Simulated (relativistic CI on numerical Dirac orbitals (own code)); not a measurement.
Line list: Electric-dipole lines, Es LX

These numbers are calculated, not measured: Dirac-Coulomb-Breit CI, separate exchange-only KLI orbitals for each configuration, model QED (radiative potential, 1s self-energy scaled to tabulated hydrogen-like ionisation energies), unscaled Slater integrals (own radial code, finite nucleus).

Configuration list (outside the closed core [Ar] 3d10): 4s2 4p6 4d4, 4s2 4p6 4d3 4f, 4s2 4p5 4d5, 4s 4p6 4d5, 4s 4p6 4d4 4f, 4s2 4p6 4d3 5s, 4s2 4p6 4d3 5d, 4s2 4p6 4d3 5g, 4p6 4d6, 4p5 4d7, 4s2 4p6 4d2 5s2, 4s2 4p6 4d 4f 5s2, 4s 4p6 4d2 4f 5s2, 4s2 4p6 4d 5s2 5d. Double excitations out of closed p, d and f shells are left out; levels of such configurations are missing from the list, as are those of other unlisted configurations, and high levels can miss mixing partners.

```csv
λ vac (nm),Lower,Upper,A (s⁻¹),E lower (Ry),E upper (Ry)
2.8342,4s2 4p6 4d4 3F_4 [3],4s2 4p6 4d3 4f 3F°_4 [164],1.40e+12,6.3828,38.5351
2.8442,4s2 4p6 4d4 5D_2 [4],4s2 4p6 4d3 4f 3F°_3 [166],1.51e+12,6.5506,38.5906
2.8473,4s2 4p6 4d4 5D_1 [2],4s2 4p6 4d3 4f 3D°_2 [139],2.86e+12,5.8059,37.8106
2.8478,4s2 4p6 4d4 5D_2 [4],4s2 4p5 4d5 3G°_3 [165],1.29e+12,6.5506,38.5495
2.8490,4s2 4p6 4d4 3F_4 [3],4s2 4p5 4d5 3F°_4 [157],2.04e+12,6.3828,38.3688
2.8502,4s2 4p6 4d4 3P_0 [1],4s2 4p6 4d3 4f 3D°_1 [55],8.05e+12,0.0000,31.9724
2.8529,4s2 4p6 4d4 5D_1 [2],4s2 4p6 4d3 4f 3P°_0 [137],6.50e+12,5.8059,37.7474
2.8557,4s2 4p6 4d4 3F_3 [5],4s2 4p6 4d3 4f 3F°_3 [166],2.25e+12,6.6802,38.5906
2.8594,4s2 4p6 4d4 3F_3 [5],4s2 4p5 4d5 3G°_3 [165],2.18e+12,6.6802,38.5495
2.8596,4s2 4p6 4d4 5D_1 [2],4s2 4p6 4d3 4f 5P°_1 [132],7.72e+12,5.8059,37.6730
2.8607,4s2 4p6 4d4 3F_3 [5],4s2 4p6 4d3 4f 3F°_4 [164],2.35e+12,6.6802,38.5351
2.8612,4s2 4p6 4d4 5D_2 [4],4s2 4p6 4d3 4f 3F°_2 [158],3.33e+12,6.5506,38.3999
2.8705,4s2 4p6 4d4 5D_2 [4],4s2 4p6 4d3 4f 1P°_1 [153],6.10e+12,6.5506,38.2965
2.8729,4s2 4p6 4d4 3F_3 [5],4s2 4p6 4d3 4f 3F°_2 [158],2.14e+12,6.6802,38.3999
2.8742,4s2 4p6 4d4 3F_4 [3],4s2 4p5 4d5 5F°_5 [146],1.28e+12,6.3828,38.0882
2.8757,4s2 4p6 4d4 3F_3 [5],4s2 4p5 4d5 3F°_4 [157],1.90e+12,6.6802,38.3688
2.8889,4s2 4p6 4d4 3F_4 [3],4s2 4p6 4d3 4f 3I°_5 [141],5.59e+12,6.3828,37.9262
2.8966,4s2 4p6 4d4 3F_4 [3],4s2 4p6 4d3 4f 3F°_4 [140],3.59e+12,6.3828,37.8430
2.9047,4s2 4p6 4d4 3F_4 [3],4s2 4p5 4d5 5D°_3 [138],1.02e+12,6.3828,37.7552
2.9203,4s2 4p6 4d4 5D_2 [4],4s2 4p5 4d5 5D°_3 [138],1.83e+12,6.5506,37.7552
2.9242,4s2 4p6 4d4 3F_3 [5],4s2 4p6 4d3 4f 3F°_4 [140],2.23e+12,6.6802,37.8430
2.9273,4s2 4p6 4d4 3F_3 [5],4s2 4p6 4d3 4f 3D°_2 [139],2.38e+12,6.6802,37.8106
2.9302,4s2 4p6 4d4 5D_2 [4],4s2 4p6 4d3 4f 1F°_3 [131],1.37e+12,6.5506,37.6497
3.0706,4s2 4p6 4d4 5D_1 [2],4s2 4p6 4d3 4f 3P°_2 [93],1.37e+12,5.8059,35.4829
3.1220,4s2 4p6 4d4 3F_4 [3],4s2 4p6 4d3 4f 3D°_3 [94],1.22e+12,6.3828,35.5718
3.2874,4s2 4p6 4d4 1I_6 [11],4s2 4p5 4d5 3G°_5 [199],1.63e+12,12.5925,40.3123
3.2953,4s2 4p6 4d4 3H_5 [10],4s2 4p5 4d5 3G°_4 [196],1.40e+12,12.4313,40.0849
3.4118,4s2 4p6 4d4 1I_6 [11],4s2 4p5 4d5 1I°_6 [182],6.21e+11,12.5925,39.3016
3.4592,4s2 4p6 4d4 5D_2 [6],4s2 4p5 4d5 5F°_3 [155],7.26e+11,11.9881,38.3315
3.5297,4s2 4p6 4d4 1I_6 [11],4s2 4p5 4d5 3I°_7 [159],5.85e+11,12.5925,38.4099
```

Terms are leading LS components. Brackets give the number of a level in order of energy, since labels repeat. The list gives strong lines, with weight on those to low levels, without lines whose two gauges differ by over a factor of 2.5, among the lowest 200 of 2007 levels, so that lines to higher ones, which can be the strongest, are missing. Levels whose partners in the same complex of configurations lie outside the list can be far off, and so can their lines. Rates are taken at the computed energies, electric ones in the length gauge.

At this charge energies of transitions that change n are usually good to better than 1 %, and those within a shell (Δn = 0) to a few per cent.

LS names give the leading component of a level, which can be under half, so a name can repeat, a term be missing and a line seem to break the LS rules.

The calculation behind this took 1.5 s of wall time on one thread of Intel Xeon Platinum 8375C (Ice Lake). The host was shared with other jobs, which can slow a run.
